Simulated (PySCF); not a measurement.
Ranking problems on computed properties.

All species are isolated and taken at one optimised geometry, non-relativistic unless stated. Electronic properties by PySCF.

Dipoles, sizes and rotational constants follow the conformer. The torsions of the flexible species, by atom-mapped SMILES:
- `[CH:1]#[C:2][c:3]1[p:4][c:5]([CH3:6])[o:7][c:8]1[CH:9]=[CH2:10]`: O7–C8–C9–C10 0°
- `[CH3:1][N:2]([CH3:3])[c:4]1[cH:5][p:6][cH:7][p:8][cH:9]1`: C1–N2–C4–C5 18°
- `[CH:1]#[C:2][c:3]1[cH:4][cH:5][cH:6][cH:7][c:8]1[CH2:9][CH2:10][CH3:11]`: C7–C8–C9–C10 -102°, C8–C9–C10–C11 63°
- `[CH3:1][C:2]#[C:3][CH2:4][c:5]1[cH:6][cH:7][cH:8][cH:9][c:10]1[CH3:11]`: C3–C4–C5–C6 -106°
- `[CH3:1][CH2:2][CH2:3][C:4]([CH3:5])([O:6][CH3:7])[O:8][CH3:9]`: C1–C2–C3–C4 175°, C2–C3–C4–C5 56°, C3–C4–O6–C7 177°, C3–C4–O8–C9 57°
- `[CH3:1][CH2:2][CH2:3]/[CH:4]=[CH:5]\[N:6]([CH3:7])/[CH:8]=[CH:9]\[F:10]`: C1–C2–C3–C4 -178°, C2–C3–C4–C5 -110°, C4–C5–N6–C7 26°, C5–N6–C8–C9 173°
- `[CH2:1]=[CH:2][CH2:3][CH:4][CH3:5]`: C1–C2–C3–C4 105°, C2–C3–C4–C5 -90°
- `[CH3:1][O:2][CH:3]([O:4][CH3:5])[O:6][CH3:7]`: C1–O2–C3–O4 -67°, O2–C3–O4–C5 -65°, O2–C3–O6–C7 -65°
- `[CH:1]#[C:2][C+:3]([CH3:4])[CH2:5][CH2:6][F:7]`: C2–C3–C5–C6 -89°, C3–C5–C6–F7 -62°
- `[CH3:1][C:2](=[O:3])[P@:4]([CH3:5])(=[O:6])[C:7]([F:8])([F:9])[F:10]`: C1–C2–P4–C5 166°, C2–P4–C7–F8 -179°
- `[CH3:1][O:2][C:3](=[O:4])/[CH:5]=[CH:6]\[O:7][C:8]([CH3:9])=[O:10]`: C1–O2–C3–O4 0°, O2–C3–C5–C6 -179°, C5–C6–O7–C8 179°, C6–O7–C8–C9 179°

The conformers of `FC[C@@H]1CN[Si@H](CF)N1` aren't listed.

**Question.** Rank by dipole moment, lowest first (PBE0/pcSseg-1 at GFN2-xTB geometries).
A. `CCC/C=C\N(C)/C=C\F`
B. `CCCC(C)(OC)OC`
C. `O=[P@@H]1C=Cc2ccccc21`
D. `CN(C)C1=CP=CP=C1`
E. `C#Cc1ccccc1CCC`
F. `CC#CCc1ccccc1C`
G. `p1c(C)oc(C=C)c1C#C`

**Answer.** B (0.30 D), E (0.48 D), F (0.70 D), A (1.19 D), G (1.59 D), D (4.20 D), C (4.56 D).

**Question.** Rank by smallest rotational constant, highest first (GFN2-xTB).
A. `COC(OC)OC`
B. `C=CC[CH]C` [radical]
C. `c1cccc2c1pc(C#C)o2`
D. `CCC/C=C\N(C)/C=C\F`
E. `C#CC1=C(C=C)OC(C)=P1`
F. `CCCC(C)(OC)OC`
G. `C#Cc1ccccc1CCC`
H. `C#C[C+](C)CCF`

**Answer.** B (2.666 GHz), A (1.569 GHz), H (1.482 GHz), F (0.915 GHz), G (0.688 GHz), E (0.635 GHz), C (0.545 GHz), D (0.463 GHz).

**Question.** By how much do the two ends of that ranking differ?

**Answer.** By 2.203 GHz, between `C=CC[CH]C` [doublet state] and `CCC/C=C\N(C)/C=C\F`.

**Question.** Rank by HOMO energy, highest first (PBE0/pcSseg-1 at GFN2-xTB geometries).
A. `c1ccc2C=C[P@@H](=O)c2c1`
B. `CCCC(C)(OC)OC`
C. `C[P@@](=O)(C(F)(F)F)C(C)=O`
D. `COC(OC)OC`
E. `FC[C@@H]1CN[Si@H](CF)N1`
F. `C#C[C+](C)CCF`
G. `C#Cc1oc2ccccc2p1`
H. `CN(C)c1cpcpc1`

**Answer.** H (-6.09 eV), G (-6.52 eV), E (-6.77 eV), A (-7.14 eV), B (-7.46 eV), C (-7.63 eV), D (-7.75 eV), F (-14.01 eV).

**Question.** By how much do the two ends of that ranking differ?

**Answer.** By 7.92 eV, between `CN(C)c1cpcpc1` and `C#C[C+](C)CCF`.

**Question.** Rank by HOMO–LUMO gap, highest first (PBE0/pcSseg-1 at GFN2-xTB geometries).
A. `COC(=O)/C=C\OC(C)=O`
B. `COC(OC)(CCC)C`
C. `C(/C=C\N(C)/C=C\F)CC`
D. `CC#CCc1ccccc1C`
E. `COC(OC)OC`
F. `CC(=O)[P@](C)(=O)C(F)(F)F`

**Answer.** E (9.38 eV), B (9.04 eV), D (6.76 eV), A (6.32 eV), C (6.03 eV), F (5.61 eV).

**Question.** By how much do the two ends of that ranking differ?

**Answer.** By 3.77 eV, between `COC(OC)OC` and `CC(=O)[P@](C)(=O)C(F)(F)F`.

Cost: 14 timed runs behind this (inputs of 14 to 25 atoms) took 17 to 77 s of wall time each (median 50 s), on one thread of various Arm Neoverse and Intel Xeon processors (where recorded). Some hosts were shared with other jobs.
